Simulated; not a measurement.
Isolated molecules relaxed with PBE0-D4/def2-TZVP; ΔE leaves out vibrations. CBS: MP2 limit from def2 TZ/QZ plus the TZ coupled-cluster correction, frozen cores. This one scheme is used for every species. DFT in def2-TZVPP. B3LYP here is the variant with VWN-RPA as its local correlation; programs differ in this. HSE06 is defined as in plane-wave codes. Scalar relativity is left out up to krypton. Each species was taken in one conformer, which may not be the lowest.

Reaction (ligand exchange at a Zn–O bond): `CC[O][Zn][Cl]` + H–F → `[F][Zn][Cl]` + ethanol

`CC[O][Zn][Cl]`:

```xyz
10

C     1.231   -0.783    0.667
C     0.224   -0.256   -0.329
O    -0.672    0.603    0.338
Zn   -2.025    1.466   -0.393
Cl   -3.656    2.545   -1.115
H     1.786    0.040    1.120
H     0.725   -1.333    1.464
H     1.942   -1.455    0.178
H     0.752    0.272   -1.136
H    -0.307   -1.099   -0.794
```

H–F:

Cartesian coordinates in Å:
```
F -0.048 0.307 0.339
H 0.048 -0.307 -0.339
```

`[F][Zn][Cl]`:

Z-matrix (Å, degrees):
```
Zn
F 1 1.739
Cl 1 2.073 2 180.0
```

`CCO`:

```xyz
9

C     0.418   -0.811    0.025
C    -0.599    0.309    0.028
O    -0.031    1.565    0.337
H    -0.064   -1.773   -0.169
H     0.931   -0.868    0.987
H     1.172   -0.657   -0.755
H    -1.354    0.133    0.797
H    -1.124    0.346   -0.937
H     0.651    1.756   -0.313
```

```csv
level,ΔE (kJ/mol),difference from CCSD(T)/CBS
r2SCAN-D4,-36.8,-2.6
PBE0-D4,-35.5,-1.3
B3LYP-D4,-36.1,-1.9
r2SCANh-D4,-36.9,-2.7
r2SCANh,-38.1,-3.9
r2SCAN0,-38.6,-4.4
HSE06,-38.5,-4.3
CCSD/def2-TZVPP,-34.1,0.1
HF/def2-QZVPP,-54.5,-20.3
SCS-MP2/def2-QZVPP,-34.5,-0.3
CCSD(T)/CBS,-34.2,0
```

Largest T1 diagnostic among the species: 0.016.

In def2-TZVPP, CCSD(T) changes the Hartree–Fock value by +20.4 kJ/mol (the triples alone add +3.3 kJ/mol) and MP2 changes it by +25.3 kJ/mol. The D4 term adds +5.5 kJ/mol with B3LYP and +3.2 kJ/mol with PBE0; it sums over pairs of atoms, weighted by their polarisabilities, and B3LYP, whose exchange is more repulsive, gets the larger term. Leaving LDA and LC-ωPBE aside and taking each functional with its dispersion term where it has one, the values, not all of them listed here, spread over 7.6 kJ/mol, from B97M-V to revPBE-D4. LDA lies +9.1 kJ/mol from PBE without D4.

CCSD(T)/CBS has its own doubt, a few kJ/mol, so smaller differences from it don't rank the levels.

Wall times of runs on species here (2 to 10 atoms): CCSD(T)/def2-QZVPP single point, 0.75 s on 2 threads; PBE-D4/def2-TZVPP single point (4 runs), 0.2 to 3.4 s each on 2 to 4 threads; LC-wPBE/def2-TZVPP single point (2 runs), 0.95 to 3.5 s each on 4 threads; r2SCANh-D4/def2-TZVPP single point (4 runs), 0.45 to 8 s each on 2 to 4 threads; MP2/def2-QZVPP single point, 15 s on 2 threads; PBE0-D4/def2-TZVP vibrational analysis (4 runs), 1.2 s to 3.3 min each on 2 to 4 threads. The processor was Arm Neoverse V1 (where recorded). Some hosts were shared, and the program was a development build.
